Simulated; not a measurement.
Values are calculated unless marked as measured or tabulated.
Cf XI, 88 electrons, occupied as [Hg] 5f6 6p2 (the NIST ground configuration). Level of theory: scalar-relativistic Kohn-Sham, exchange-only LDA, spin-polarised, spherical densities, point nucleus; open shells are filled with parallel spins first (spin-orbit coupling, left out, can overturn this in heavy ions) (a radial shooting solver on a logarithmic mesh with Libxc functionals).

Unscreened Slater integrals over Kohn-Sham orbitals (eV). They are taken over the spin-up orbitals.

integral    value
F0(5f,5f)  25.383
F2(5f,5f)  13.092
F4(5f,5f)  8.7290
F6(5f,5f)  6.4775
F0(5f,6p)  20.100
F2(5f,6p)  8.9790
G2(5f,6p)  4.9883
G4(5f,6p)  3.9394
F0(5f,6s)  22.266
G3(5f,6s)  6.5144
F0(5f,5d)  28.125
F2(5f,5d)  14.113
F4(5f,5d)  9.3389
G1(5f,5d)  17.259
G3(5f,5d)  10.800
G5(5f,5d)  7.7621
F0(6p,6p)  17.745
F2(6p,6p)  9.8273
F0(6p,6s)  18.913
G1(6p,6s)  11.992
F0(6p,5d)  21.177
F2(6p,5d)  7.7550
G1(6p,5d)  2.2839
G3(6p,5d)  2.2579
F0(6s,6s)  20.517
F0(6s,5d)  23.797
G2(6s,5d)  4.2589
F0(5d,5d)  32.151
F2(5d,5d)  17.052
F4(5d,5d)  11.666

Derived for the open shells (J is the average intra-shell exchange parameter used in DFT+U). 5f: F4/F2 = 0.667, F6/F2 = 0.495, J = (286 F2 + 195 F4 + 250 F6)/6435 = 1.098 eV. 6p: J = F2/5 = 1.965 eV.

Timing: the run behind this needed 0.35 s on one thread (processor not recorded).
